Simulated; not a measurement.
Values are calculated unless marked as measured or tabulated.
Kinetic energies: the exact non-interacting value of the Kohn-Sham orbitals and orbital-free approximations, as 100 (|E| - |E exact|)/|E exact|, negative where the magnitude is too small. Species: Sb4+ [Kr] 4d10 5s1; Cs+ [Xe]; Yb [Xe] 4f14 6s2; Ar14+ [He] 2s2; Pb46+ [Kr]. Code: a radial shooting solver on a logarithmic mesh with Libxc functionals. Model: non-relativistic Kohn-Sham, exchange-only PBE, spin-polarised, spherical densities, point nucleus. Every spin shell is full or empty, so the densities are truly spherical. Functionals are evaluated on that one density, not self-consistently.

| functional | Sb4+ | Cs+ | Yb | Ar14+ | Pb46+ |
|---|---|---|---|---|---|
| exact (hartree) | 6309.46 | 7552.97 | 13391.2 | 377.406 | 18072.7 |
| Thomas-Fermi | -5.26 | -5.17 | -4.89 | -11.06 | -5.04 |
| von Weizsacker | -58.68 | -59.72 | -62.92 | -12.74 | -61.55 |
| TF + vW | +36.06 | +35.11 | +32.19 | +76.19 | +33.41 |
| TF + vW/9 | -0.67 | -0.69 | -0.77 | -1.37 | -0.77 |
| APBEK | +0.12 | +0.09 | -0.02 | -1.28 | -0.01 |
| revAPBEK | +0.30 | +0.26 | +0.13 | -0.53 | +0.15 |
| Pearson | -0.91 | -0.91 | -0.94 | -5.30 | -0.98 |
| LKT | +19.07 | +18.48 | +16.69 | +48.63 | +17.46 |
| PG1 | +14.98 | +14.49 | +13.02 | +41.54 | +13.66 |

Run times: 5 timed runs behind this needed 0.06 to 0.31 s of wall time each (median 0.2 s), on one thread (processor not recorded).
